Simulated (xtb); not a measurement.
xtb input (GFN2-xTB):

```bash
xtb mol.xyz --gfn 2 --sp --chrg 1 --uhf 0
```
mol.xyz:
```
2

Cd    -0.00000000    -0.00000000    -1.36031263
I      0.00000000     0.00000000     1.23198125
```

Output:

```
-----------------------------------------------------------
     |                   =====================                   |
     |                           x T B                           |
     |                   =====================                   |
     |                         S. Grimme                         |
     |          Mulliken Center for Theoretical Chemistry        |
     |                    University of Bonn                     |
      -----------------------------------------------------------

   xtb is free software: you can redistribute it and/or modify it under
   the terms of the GNU Lesser General Public License as published by
   the Free Software Foundation, either version 3 of the License, or
   (at your option) any later version.

   xtb is distributed in the hope that it will be useful,
   but WITHOUT ANY WARRANTY; without even the implied warranty of
   MERCHANTABILITY or FITNESS FOR A PARTICULAR PURPOSE.  See the
   GNU Lesser General Public License for more details.

   Cite this work as:
   * C. Bannwarth, E. Caldeweyher, S. Ehlert, A. Hansen, P. Pracht,
     J. Seibert, S. Spicher, S. Grimme, WIREs Comput. Mol. Sci., 2020, 11,
     e01493. DOI: 10.1002/wcms.1493

   for GFN2-xTB:
   * C. Bannwarth, S. Ehlert and S. Grimme., J. Chem. Theory Comput., 2019,
     15, 1652-1671. DOI: 10.1021/acs.jctc.8b01176
   for GFN1-xTB:
   * S. Grimme, C. Bannwarth, P. Shushkov, J. Chem. Theory Comput., 2017,
     13, 1989-2009. DOI: 10.1021/acs.jctc.7b00118
   for GFN0-xTB:
   * P. Pracht, E. Caldeweyher, S. Ehlert, S. Grimme, ChemRxiv, 2019, preprint.
     DOI: 10.26434/chemrxiv.8326202.v1
   for GFN-FF:
   * S. Spicher and S. Grimme, Angew. Chem. Int. Ed., 2020, 59, 15665-15673.
     DOI: 10.1002/anie.202004239

   for ALPB and GBSA implicit solvation:
   * S. Ehlert, M. Stahn, S. Spicher, S. Grimme, J. Chem. Theory Comput.,
     2021, 17, 4250-4261. DOI: 10.1021/acs.jctc.1c00471

   for ddCOSMO and CPCM-X implicit solvation:
   * M. Stahn, S. Ehlert, S. Grimme, J. Phys. Chem. A,
     2023, XX, XXXX-XXXX. DOI: 10.1021/acs.jpca.3c04382

   for DFT-D4:
   * E. Caldeweyher, C. Bannwarth and S. Grimme, J. Chem. Phys., 2017,
     147, 034112. DOI: 10.1063/1.4993215
   * E. Caldeweyher, S. Ehlert, A. Hansen, H. Neugebauer, S. Spicher,
     C. Bannwarth and S. Grimme, J. Chem. Phys., 2019, 150, 154122.
     DOI: 10.1063/1.5090222
   * E. Caldeweyher, J.-M. Mewes, S. Ehlert and S. Grimme, Phys. Chem. Chem. Phys.
     2020, 22, 8499-8512. DOI: 10.1039/D0CP00502A

   for sTDA-xTB:
   * S. Grimme and C. Bannwarth, J. Chem. Phys., 2016, 145, 054103.
     DOI: 10.1063/1.4959605

   in the mass-spec context:
   * V. Asgeirsson, C. Bauer and S. Grimme, Chem. Sci., 2017, 8, 4879.
     DOI: 10.1039/c7sc00601b
   * J. Koopman and S. Grimme, ACS Omega 2019, 4, 12, 15120-15133.
     DOI: 10.1021/acsomega.9b02011

   for metadynamics refer to:
   * S. Grimme, J. Chem. Theory Comput., 2019, 155, 2847-2862
     DOI: 10.1021/acs.jctc.9b00143

   for SPH calculations refer to:
   * S. Spicher and S. Grimme, J. Chem. Theory Comput., 2021, 17, 1701-1714
     DOI: 10.1021/acs.jctc.0c01306

   for ONIOM refer to:
   * C. Plett, A. Katbashev, S. Ehlert, S. Grimme, M. Bursch,
     Phys. Chem. Chem. Phys., 2023, 25, 17860-17868. DOI: 10.1039/D3CP02178E

   for DIPRO refer to:
   * J. Kohn, N. Gildemeister, S. Grimme, D. Fazzi, A. Hansen,
     J. Chem. Phys., 2023, just accepted.

   for PTB refer to:
   * S. Grimme, M. Mueller, A. Hansen, J. Chem. Phys., 2023, 158, 124111.
     DOI: 10.1063/5.0137838

   with help from (in alphabetical order)
   P. Atkinson, C. Bannwarth, F. Bohle, G. Brandenburg, E. Caldeweyher
   M. Checinski, S. Dohm, S. Ehlert, S. Ehrlich, I. Gerasimov, C. Hölzer
   A. Katbashev, J. Kohn, J. Koopman, C. Lavigne, S. Lehtola, F. März, M. Müller,
   F. Musil, H. Neugebauer, J. Pisarek, C. Plett, P. Pracht, F. Pultar,
   J. Seibert, P. Shushkov, S. Spicher, M. Stahn, M. Steiner, T. Strunk,
   J. Stückrath, T. Rose, and J. Unsleber

   ID    Z sym.   atoms
    1   48 Cd     1
    2   53 I      2

           -------------------------------------------------
          |                Calculation Setup                |
           -------------------------------------------------

           -------------------------------------------------
          |                 G F N 2 - x T B                 |
           -------------------------------------------------

        Reference                      10.1021/acs.jctc.8b01176
      * Hamiltonian:
        H0-scaling (s, p, d)           1.850000    2.230000    2.230000
        zeta-weighting                 0.500000
      * Dispersion:
        s8                             2.700000
        a1                             0.520000
        a2                             5.000000
        s9                             5.000000
      * Repulsion:
        kExp                           1.500000    1.000000
        rExp                           1.000000
      * Coulomb:
        alpha                          2.000000
        third order                    shell-resolved
        anisotropic                    true
        a3                             3.000000
        a5                             4.000000
        cn-shift                       1.200000
        cn-exp                         4.000000
        max-rad                        5.000000

          ...................................................
          :                      SETUP                      :
          :.................................................:
          :  # basis functions                  14          :
          :  # atomic orbitals                  13          :
          :  # shells                            5          :
          :  # electrons                         8          :
          :  max. iterations                   250          :
          :  Hamiltonian                  GFN2-xTB          :
          :  restarted?                      false          :
          :  GBSA solvation                  false          :
          :  PC potential                    false          :
          :  electronic temp.          300.0000000     K    :
          :  accuracy                    1.0000000          :
          :  -> integral cutoff          0.2500000E+02      :
          :  -> integral neglect         0.1000000E-07      :
          :  -> SCF convergence          0.1000000E-05 Eh   :
          :  -> wf. convergence          0.1000000E-03 e    :
          :  Broyden damping             0.4000000          :
          :  net charge                          1          :
          :  unpaired electrons                  0          :
          ...................................................

 iter      E             dE          RMSdq      gap      omega  full diag
   1     -3.9057201 -0.390572E+01  0.364E+01    2.73       0.0  T
   2     -3.8623978  0.433223E-01  0.323E+01    1.66       1.0  T
   3     -3.7249435  0.137454E+00  0.125E+01    3.61       1.0  T
   4     -3.9215000 -0.196557E+00  0.872E+00    1.71       1.0  T
   5     -3.9415525 -0.200525E-01  0.211E+00    1.95       1.0  T
   6     -3.9418195 -0.266978E-03  0.132E+00    2.02       1.0  T
   7     -3.9420852 -0.265749E-03  0.137E+00    2.02       1.0  T
   8     -3.9420828  0.247273E-05  0.425E-01    2.03       1.0  T
   9     -3.9421000 -0.172238E-04  0.106E-01    2.02       1.0  T
  10     -3.9421015 -0.149656E-05  0.275E-02    2.02       2.6  T
  11     -3.9421015  0.237891E-07  0.176E-02    2.02       4.0  T
  12     -3.9421015 -0.328402E-07  0.921E-04    2.02      76.8  T
  13     -3.9421015 -0.332868E-09  0.141E-04    2.02     502.0  T

   *** convergence criteria satisfied after 13 iterations ***

         #    Occupation            Energy/Eh            Energy/eV
      -------------------------------------------------------------
         1        2.0000           -1.0219743             -27.8093
         2        2.0000           -0.7755419             -21.1036
         3        2.0000           -0.6992356             -19.0272
         4        2.0000           -0.6992356             -19.0272 (HOMO)
         5                         -0.6251499             -17.0112 (LUMO)
         6                         -0.3365456              -9.1579
         7                         -0.3365456              -9.1579
         8                         -0.2795299              -7.6064
         9                         -0.2795299              -7.6064
       ...                                ...                  ...
        13                          0.3768985              10.2559
      -------------------------------------------------------------
                  HL-Gap            0.0740856 Eh            2.0160 eV
             Fermi-level           -0.6621928 Eh          -18.0192 eV

 SCC (total)                   0 d,  0 h,  0 min,  0.003 sec
 SCC setup                      ...        0 min,  0.000 sec (  4.802%)
 Dispersion                     ...        0 min,  0.000 sec (  1.279%)
 classical contributions        ...        0 min,  0.000 sec (  0.735%)
 integral evaluation            ...        0 min,  0.000 sec ( 15.190%)
 iterations                     ...        0 min,  0.002 sec ( 63.184%)
 molecular gradient             ...        0 min,  0.000 sec ( 11.512%)
 printout                       ...        0 min,  0.000 sec (  2.741%)

         :::::::::::::::::::::::::::::::::::::::::::::::::::::
         ::                     SUMMARY                     ::
         :::::::::::::::::::::::::::::::::::::::::::::::::::::
         :: total energy              -3.933525073308 Eh    ::
         :: gradient norm              0.011930953580 Eh/a0 ::
         :: HOMO-LUMO gap              2.015972121396 eV    ::
         ::.................................................::
         :: SCC energy                -3.942101487924 Eh    ::
         :: -> isotropic ES            0.186803480057 Eh    ::
         :: -> anisotropic ES         -0.002213438142 Eh    ::
         :: -> anisotropic XC         -0.000564859467 Eh    ::
         :: -> dispersion             -0.001186932571 Eh    ::
         :: repulsion energy           0.008576414617 Eh    ::
         :: add. restraining           0.000000000000 Eh    ::
         :: total charge               1.000000000000 e     ::
         :::::::::::::::::::::::::::::::::::::::::::::::::::::

           -------------------------------------------------
          |                Property Printout                |
           -------------------------------------------------

    * Orbital Energies and Occupations

         #    Occupation            Energy/Eh            Energy/eV
      -------------------------------------------------------------
         1        2.0000           -1.0219743             -27.8093
         2        2.0000           -0.7755419             -21.1036
         3        2.0000           -0.6992356             -19.0272
         4        2.0000           -0.6992356             -19.0272 (HOMO)
         5                         -0.6251499             -17.0112 (LUMO)
         6                         -0.3365456              -9.1579
         7                         -0.3365456              -9.1579
         8                         -0.2795299              -7.6064
         9                         -0.2795299              -7.6064
        10                         -0.2735228              -7.4429
        11                         -0.2735228              -7.4429
        12                         -0.2593190              -7.0564
        13                          0.3768985              10.2559
      -------------------------------------------------------------
                  HL-Gap            0.0740856 Eh            2.0160 eV
             Fermi-level           -0.6621928 Eh          -18.0192 eV
Note: The following floating-point exceptions are signalling: IEEE_DENORMAL
normal termination of xtb

     #   Z          covCN         q      C6AA      α(0)
     1  48 Cd       0.840     0.607   357.679    42.966
     2  53 I        0.840     0.393   344.276    32.031

 Mol. C6AA /au·bohr⁶  :       1387.018865
 Mol. C8AA /au·bohr⁸  :     128553.495128
 Mol. α(0) /au        :         74.997307

Wiberg/Mayer (AO) data.
largest (>0.10) Wiberg bond orders for each atom

 ---------------------------------------------------------------------------
     #   Z sym  total        # sym  WBO       # sym  WBO       # sym  WBO
 ---------------------------------------------------------------------------
     1  48 Cd   1.567 --     2 I    1.567
     2  53 I    1.567 --     1 Cd   1.567
 ---------------------------------------------------------------------------

Topologies differ in total number of bonds
Writing topology from bond orders to xtbtopo.mol

molecular dipole:
                 x           y           z       tot (Debye)
 q only:        0.000       0.000      -0.647
   full:       -0.000      -0.000      -2.668       6.780
molecular quadrupole (traceless):
                xx          xy          yy          xz          yz          zz
 q only:       -3.071       0.000      -3.071       0.000       0.000       6.142
  q+dip:       -3.954       0.000      -3.954       0.000       0.000       7.908
   full:       -3.003       0.000      -3.003      -0.000       0.000       6.006

           -------------------------------------------------
          | TOTAL ENERGY               -3.933525073308 Eh   |
          | GRADIENT NORM               0.011930953580 Eh/α |
          | HOMO-LUMO GAP               2.015972121396 eV   |
           -------------------------------------------------

------------------------------------------------------------------------
------------------------------------------------------------------------
 total:
 SCF:
```
